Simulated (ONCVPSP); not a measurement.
PW91 ONCV dataset for californium (Cf), scalar-relativistic all-electron reference.

Cf (Z = 98), optimised norm-conserving Vanderbilt (ONCV), made with ONCVPSP 4.0.1 (PW91, scalar-relativistic). Core [Xe] 4f14 5d10 5f9, reference 6s2 6p6 6d1 7s1 7p1. Waves: 6s+7s: rc 2.05 bohr, ncon 4, nbas 7, qcut 6.3 1/bohr, 3 projectors, debl 1.2 Ha; 6p+7p: rc 2.20 bohr, ncon 4, nbas 8, qcut 7.1 1/bohr, 2 projectors; 6d: rc 3.75 bohr, ncon 3, nbas 7, qcut 3.3 1/bohr, 2 projectors, debl 1 Ha. Local part: polynomial inside 1.60 bohr (lpopt 5, dvloc0 1.5 Ha). Core correction: Teter function, fcfact 4.75, rcfact 1.1.

Poles of the logarithmic derivatives, all-electron (AE) and pseudo (PS). s: poles at -2.0, 4.5 (AE) and -2.0, 4.5 (PS) Ha. p: poles at -0.6 (AE) and -0.6, 4.9 (PS) Ha. d: poles at 0.0, 1.6, 4.1 (AE) and 0.0, 1.6, 4.0 (PS) Ha. Test radii: s 2.09, p 2.23, d 3.82 bohr.

- Cutoffs needed: 15 Ha and 18 Ha (the cutoffs (Ha) at which the residual kinetic energy of the hardest occupied pseudo-wave falls to 1 and 0.1 mHa per electron)
- Ghost test: no bound ghost flagged; GHOST(+) flagged for d at 111.8 eV, s at 253.1 eV
- Largest excitation error: +38 meV (all-electron minus pseudo) for 6s2 6p6 6d2 7s0 7p0, out of 4 test configurations
- rms error of d²Exc/dni dnj: 6.55 mHa without and 3.04 mHa with the model core

Run time: the ONCVPSP run behind this took 5.6 s of wall time on one thread (processor not recorded).
